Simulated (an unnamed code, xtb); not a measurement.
Molecule: CH$_{3}$Te, charge 0, multiplicity 2. SMILES: C[Te]

Atoms: Te1, C2, H3, H4, H5. Bonds: Te1-C2, C2-H3, C2-H4, C2-H5.

Optimised bond lengths (Å) and angles (degrees) at several levels: GFN-FF with xtb; SVWN5/def2-TZVP with the unnamed code; PBE/def2-TZVP with the unnamed code; wB97X-V/def2-TZVP with the unnamed code; MP2/def2-TZVP with the unnamed code.

```
coordinate  GFN-FF  SVWN5/def2-TZVP  PBE/def2-TZVP  wB97X-V/def2-TZVP  MP2/def2-TZVP
----------  ------  ---------------  -------------  -----------------  -------------
Te1-C2       2.094            2.120          2.158              2.130          2.144
C2-H3        1.087            1.097          1.094              1.089          1.087
C2-H4        1.087            1.102          1.099              1.093          1.091
Te1-C2-H3    110.1            110.5          110.0              110.3          110.2
Te1-C2-H4    110.2            106.2          106.2              106.9          106.7
```
